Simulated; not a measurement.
Correlation energies from several functionals, in hartree. Species: Re+ [Xe] 4f14 5d5 6s1; As [Ar] 3d10 4s2 4p3; B+ [He] 2s2. Method: non-relativistic Kohn-Sham, LDA (Slater exchange, Perdew-Wang correlation), spin-polarised, spherical densities, point nucleus; computed with a radial shooting solver on a logarithmic mesh with Libxc functionals. Every spin shell is full or empty, so the densities are truly spherical. Functionals are evaluated on that one density, not self-consistently.

| functional | Re+ | As | B+ |
|---|---|---|---|
| PW92 | -7.6094 | -2.9269 | -0.25161 |
| VWN5 | -7.6417 | -2.9410 | -0.25257 |
| PZ | -7.6088 | -2.9213 | -0.25141 |
| Wigner | -3.8555 | -1.6714 | -0.19345 |
| PBEsol | -4.9831 | -1.7842 | -0.11250 |
| LYP | -3.9434 | -1.5572 | -0.10694 |
| PW91 | -4.7746 | -1.6908 | -0.10246 |
| OP (B88) | -3.8564 | -1.4966 | -0.11231 |
| revTPSS | -4.4738 | -1.5848 | -0.098592 |
| B95 | -5.5020 | -1.8586 | -0.10576 |

Cost: 3 timed runs behind this took 0.08 to 0.3 s of wall time each, on one thread (processor not recorded).
